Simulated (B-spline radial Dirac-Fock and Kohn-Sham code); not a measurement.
# Compton profile of Md²⁶⁺

System: the Md²⁶⁺ ion in the configuration 1s2 2s2 2p6 3s2 3p6 3d10 4s2 4p6 4d10 4f14 5s2 5p6 5d7.

Method: the impulse approximation on configuration-average Dirac-Fock orbitals. Computed with an atomic code on a B-spline grid. pz is in atomic units of momentum; subshell profiles are per electron, for a selection of subshells; open shells are spread over both j values by their weights.

```csv
pz,J total,J 3s1/2,J 3p1/2,J 5d5/2
0,4.148,0.0506,0.0293,0.104
0.4,4.135,0.0505,0.0293,0.104
0.5,4.127,0.0505,0.0293,0.104
0.6,4.118,0.0504,0.0293,0.104
0.8,4.094,0.0502,0.0293,0.104
1,4.063,0.0500,0.0293,0.104
1.2,4.025,0.0497,0.0293,0.104
1.4,3.977,0.0494,0.0293,0.104
1.6,3.922,0.0490,0.0293,0.103
1.8,3.857,0.0486,0.0293,0.103
2,3.784,0.0481,0.0293,0.101
2.5,3.565,0.0468,0.0293,0.0957
3,3.309,0.0452,0.0292,0.0860
4,2.773,0.0414,0.0291,0.0574
5,2.334,0.0371,0.0287,0.0298
7,1.792,0.0277,0.0274,0.00802
10,1.206,0.0154,0.0236,0.00642
15,0.6148,0.00537,0.0142,0.00133
20,0.3578,0.00386,0.00645,0.000560
30,0.1484,0.00295,0.00130,0.000366
40,0.07307,0.00112,0.00104,0.000121
60,0.02452,0.000140,0.000663,1.12e-05
100,0.006140,9.74e-05,0.000126,< 1e-6
```

J(0) = 4.148. The 5p3/2 subshell gives the largest part, 12 %.

Mean momentum ⟨p⟩ by subshell (a.u.): 1s1/2 135, 2s1/2 47.9, 2p1/2 61.5, 2p3/2 46.2, 3s1/2 23.2, 3p1/2 27.6, 3p3/2 23.0, 3d3/2 27.6, 3d5/2 26.4, 4s1/2 12.6, 4p1/2 14.2, 4p3/2 12.3, 4d3/2 13.9, 4d5/2 13.4, 4f5/2 14.9, 4f7/2 14.7, 5s1/2 6.91, 5p1/2 7.51, 5p3/2 6.78, 5d3/2 7.28, 5d5/2 7.08.
